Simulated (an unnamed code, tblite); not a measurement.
Cost and result up the ladder for ScMe3 (C₃H₉Sc) (13 atoms). The state is a singlet with charge 0. Geometry: PBE0-D4/def2-SVP.

```xyz
13

Sc   -0.002    0.000   -0.001
C     1.155    1.316   -1.298
H     2.206    0.990   -1.414
H     1.180    2.352   -0.910
H     0.721    1.383   -2.315
C    -2.131    0.362    0.306
H    -2.354    0.599    1.365
H    -2.741   -0.528    0.059
H    -2.519    1.202   -0.301
C     0.973   -1.681    0.988
H     0.274   -2.300    1.582
H     1.770   -1.340    1.677
H     1.468   -2.355    0.262
```

The unnamed code on 4 threads of Intel Xeon on a shared host; xTB runs through tblite. Times are rough, summed over both states, and most runs start from the orbitals of an earlier one. PBE0-D4/def2-TZVP serves as the yardstick here, not as an exact answer. The other state is a doublet.

The xTB rows come from tblite. HOMO above LUMO, or a gap near zero within one spin, warns that the state may not be the lowest or that an electron is smeared out.

Run but left out: PBE-D4/def2-TZVP (charge +1 doublet: an occupied level 0.09 eV above an empty one).

Raw xTB energies of ions are shifted by several eV.

```json
{"level": "PBE0-D4/def2-TZVP", "functions": "192", "vertical IE (eV)": "8.57", "difference from PBE0-D4/def2-TZVP (eV)": "0.00", "remarks": "–"}
{"level": "r2SCAN-D4/def2-TZVP", "functions": "192", "vertical IE (eV)": "8.31", "difference from PBE0-D4/def2-TZVP (eV)": "-0.26", "remarks": "gap within one spin near zero (+1 doublet)"}
{"level": "GFN1-xTB", "functions": "39", "vertical IE (eV)": "13.28", "difference from PBE0-D4/def2-TZVP (eV)": "4.71", "remarks": "–"}
{"level": "GFN2-xTB", "functions": "30", "vertical IE (eV)": "11.81", "difference from PBE0-D4/def2-TZVP (eV)": "3.24", "remarks": "–"}
```

Problem. Estimate how long each takes.

Solution. r2SCAN-D4/def2-TZVP 36 s; PBE0-D4/def2-TZVP 38 s. On shared hardware such times vary by a factor of up to 3.

Wall-clock times with 13 atoms in the input: r2SCAN-D4/def2-TZVP single point in the unnamed code (2 runs), 7 to 29 s each on 4 threads; PBE0-D4/def2-TZVP single point in the unnamed code (2 runs), 6.5 to 31 s each on 4 threads. They ran on Intel Xeon at 2.5 GHz. The times give a sense of scale, and aren't a controlled comparison. The machines were shared with other jobs. The unnamed code was a development build.
